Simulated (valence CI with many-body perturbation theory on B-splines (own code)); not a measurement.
## E1 transitions of Md⁷⁰⁺

Method: configuration interaction combined with many-body perturbation theory (CI+MBPT): three valence electrons over a frozen Dirac-Fock core [Ar] 3d10, radial functions for each j: 11 s, 11 p, 9 d, 7 f, 5 g, 2 h, 1 i, with the one-electron correlation potential Σ1 (screened to all orders), the two-electron term Σ2, the three-electron term Σ3, Breit, model QED; selected single and double excitations, second order for the rest (own B-spline code, finite nucleus).

No measured spectrum was set against this ion. As an estimate, large intervals hold to a few tenths of a per cent, small ones and those within an open d or f shell to about a per cent.

Lines 51 to 100 of 280 in falling wavelength, among levels below 14577 × 10³ cm⁻¹, chosen from the strongest by gf and those to the six lowest levels. Wavelengths and rates use the calculated energies. Electric multipoles are in the length gauge, E1 and E2 with the static RPA response of the core. Weak lines are less certain than strong ones. Lines between different terms over intervals too small for the method are left out, as are lines whose strength nearly cancels. The highest levels of a list are the least certain.

Levels are named by their leading jj configuration (3d3/2^4 stands for four electrons in 3d with j = 3/2), which in mixed levels can hold well under half, so a name can repeat and another be missing. Letters in brackets count levels of one name in rising energy.

```tsv
λ vac (nm)	Upper	Lower	A (s⁻¹)	S (a.u.) with core polarisation	S without
6.473	(4p1/2 4p3/2 4d5/2) J=7/2 [a]	(4s 4p3/2 4d5/2) J=9/2	1.00e+11	1.07e-01	1.13e-01
6.448	(4p1/2 4p3/2 4d5/2) J=5/2 [b]	(4s 4p3/2 4d5/2) J=7/2 [a]	6.10e+10	4.84e-02	5.08e-02
6.437	(4p1/2 4p3/2^2) J=3/2	(4s 4p3/2^2) J=5/2	1.06e+11	5.60e-02	5.89e-02
6.432	(4p1/2 4p3/2 4d5/2) J=7/2 [b]	(4s 4p3/2 4d5/2) J=7/2 [a]	3.75e+10	3.94e-02	4.14e-02
6.427	(4p1/2^2 4p3/2) J=3/2	(4s 4p1/2 4p3/2) J=5/2	1.43e+11	7.49e-02	7.87e-02
6.376	(4p1/2 4p3/2^2) J=5/2	(4s 4p3/2^2) J=5/2	6.72e+10	5.16e-02	5.42e-02
6.312	(4p1/2 4p3/2 4d5/2) J=9/2	(4s 4p3/2 4d5/2) J=9/2	6.40e+10	7.95e-02	8.35e-02
6.301	(4p1/2 4p3/2 4d3/2) J=5/2 [b]	(4s 4p3/2 4d3/2) J=7/2	1.09e+11	8.11e-02	8.52e-02
6.160	(4p1/2 4p3/2 4d3/2) J=3/2 [b]	(4s 4p3/2 4d3/2) J=5/2 [a]	6.97e+10	3.21e-02	3.38e-02
6.144	(4p1/2^2 4d3/2) J=3/2	(4s 4p1/2 4d3/2) J=3/2 [a]	4.25e+10	1.95e-02	2.04e-02
5.994	(4p1/2^2 4p3/2) J=3/2	(4s 4p1/2 4p3/2) J=3/2 [a]	3.73e+10	1.59e-02	1.67e-02
5.667	(4s 4p1/2 4d3/2) J=3/2 [a]	(4s 4p1/2 4p3/2) J=3/2 [b]	4.45e+10	1.60e-02	1.67e-02
5.340	(4s 4p1/2 4d3/2) J=5/2	(4s 4p1/2 4p3/2) J=3/2 [b]	1.20e+10	5.41e-03	5.68e-03
5.300	(4p1/2 4p3/2 4d3/2) J=5/2 [a]	(4p1/2 4p3/2^2) J=5/2	6.30e+10	2.78e-02	2.90e-02
5.244	(4s 4p1/2 4d3/2) J=3/2 [a]	(4s 4p1/2 4p3/2) J=5/2	1.52e+10	4.32e-03	4.52e-03
5.054	(4p1/2^2 4d3/2) J=3/2	(4p1/2^2 4p3/2) J=3/2	8.19e+10	2.09e-02	2.18e-02
4.962	(4s 4p1/2 4d3/2) J=5/2	(4s 4p1/2 4p3/2) J=5/2	5.65e+10	2.04e-02	2.13e-02
4.952	(4s 4p1/2 4d3/2) J=3/2 [a]	(4s 4p1/2 4p3/2) J=3/2 [a]	1.51e+10	3.61e-03	3.77e-03
4.911	(4s 4p1/2 4d3/2) J=1/2	(4s 4p1/2 4p3/2) J=3/2 [b]	5.10e+09	5.97e-04	6.17e-04
4.832	(4s 4p1/2 4d3/2) J=3/2 [b]	(4s 4p1/2 4p3/2) J=3/2 [b]	1.20e+10	2.68e-03	2.80e-03
4.701	(4s 4p1/2 4d3/2) J=5/2	(4s 4p1/2 4p3/2) J=3/2 [a]	1.48e+09	4.54e-04	4.71e-04
4.699	(4s^2 4d3/2) J=3/2	(4s^2 4p3/2) J=3/2	3.06e+10	6.26e-03	6.51e-03
4.521	(4s 4p1/2 4d3/2) J=3/2 [b]	(4s 4p1/2 4p3/2) J=5/2	8.40e+08	1.53e-04	1.56e-04
4.366	(4s 4p1/2 4d3/2) J=1/2	(4s 4p1/2 4p3/2) J=3/2 [a]	1.66e+10	1.36e-03	1.42e-03
4.303	(4s 4p1/2 4d3/2) J=3/2 [b]	(4s 4p1/2 4p3/2) J=3/2 [a]	3.36e+10	5.29e-03	5.50e-03
4.189	(4s 4p1/2 4f7/2) J=7/2 [b]	(4s 4p1/2 4d5/2) J=5/2 [b]	4.31e+11	1.25e-01	1.30e-01
4.188	(4s 4p1/2 4f7/2) J=5/2	(4s 4p1/2 4d5/2) J=3/2	5.40e+11	1.17e-01	1.22e-01
4.155	(4s 4p1/2 4f7/2) J=5/2	(4s 4p1/2 4d5/2) J=5/2 [b]	9.01e+10	1.91e-02	2.00e-02
4.138	(4s^2 4f7/2) J=7/2	(4s^2 4d5/2) J=5/2	5.54e+11	1.55e-01	1.61e-01
4.130	(4p1/2^2 4f7/2) J=7/2	(4p1/2^2 4d5/2) J=5/2	4.09e+11	1.14e-01	1.18e-01
4.125	(4s 4p1/2 4f7/2) J=7/2 [a]	(4s 4p1/2 4d5/2) J=5/2 [a]	4.95e+11	1.37e-01	1.42e-01
4.115	(4s 4p1/2 4f7/2) J=9/2	(4s 4p1/2 4d5/2) J=7/2	4.09e+11	1.41e-01	1.46e-01
4.064	(4s 4p1/2 4f7/2) J=7/2 [b]	(4s 4p1/2 4d5/2) J=7/2	6.87e+10	1.82e-02	1.90e-02
3.703	(4s 4p1/2 4d5/2) J=5/2 [a]	(4s 4p1/2 4p3/2) J=3/2 [b]	1.43e+10	2.16e-03	2.24e-03
3.651	(4s 4p3/2 4d5/2) J=3/2 [a]	(4s 4p3/2^2) J=3/2	4.75e+11	4.57e-02	4.76e-02
3.603	(4s 4p3/2 4d5/2) J=3/2 [a]	(4s 4p3/2^2) J=1/2	1.50e+11	1.39e-02	1.44e-02
3.522	(4p1/2 4p3/2 4d5/2) J=3/2 [a]	(4p1/2 4p3/2^2) J=3/2	6.54e+11	5.63e-02	5.87e-02
3.518	(4p1/2 4p3/2 4d5/2) J=5/2 [a]	(4p1/2 4p3/2^2) J=5/2	6.14e+11	7.92e-02	8.25e-02
3.517	(4s 4p1/2 4d5/2) J=5/2 [a]	(4s 4p1/2 4p3/2) J=5/2	4.03e+10	5.20e-03	5.42e-03
3.510	(4s^2 4p3/2) J=3/2	(4s 4p1/2^2) J=1/2	1.14e+09	9.76e-05	1.02e-04
3.498	(4s 4p1/2 4d5/2) J=3/2	(4s 4p1/2 4p3/2) J=1/2	9.54e+11	8.07e-02	8.41e-02
3.494	(4s 4p1/2 4d5/2) J=5/2 [b]	(4s 4p1/2 4p3/2) J=3/2 [b]	9.22e+11	1.16e-01	1.21e-01
3.471	(4s 4p1/2 4d5/2) J=3/2	(4s 4p1/2 4p3/2) J=3/2 [b]	2.83e+11	2.34e-02	2.44e-02
3.451	(4p1/2^2 4d5/2) J=5/2	(4p1/2^2 4p3/2) J=3/2	1.02e+12	1.24e-01	1.29e-01
3.447	(4p1/2 4p3/2 4d5/2) J=3/2 [b]	(4p1/2 4p3/2^2) J=1/2	1.06e+12	8.56e-02	8.92e-02
3.444	(4p1/2 4p3/2 4d5/2) J=1/2	(4p1/2 4p3/2^2) J=1/2	1.36e+12	5.48e-02	5.71e-02
3.439	(4s 4p3/2 4d5/2) J=5/2 [a]	(4s 4p3/2^2) J=5/2	9.60e+11	1.16e-01	1.20e-01
3.433	(4s 4p3/2 4d5/2) J=1/2	(4s 4p3/2^2) J=1/2	1.46e+12	5.83e-02	6.08e-02
3.429	(4s 4p1/2 4f5/2) J=5/2 [b]	(4s 4p1/2 4d3/2) J=3/2 [b]	5.99e+11	7.16e-02	7.45e-02
3.422	(4s 4p1/2 4f5/2) J=3/2	(4s 4p1/2 4d3/2) J=3/2 [b]	1.96e+11	1.55e-02	1.61e-02
```

The calculation behind this took 98 s on one thread of Arm Neoverse V2. The host was shared with other jobs, which can slow a run.
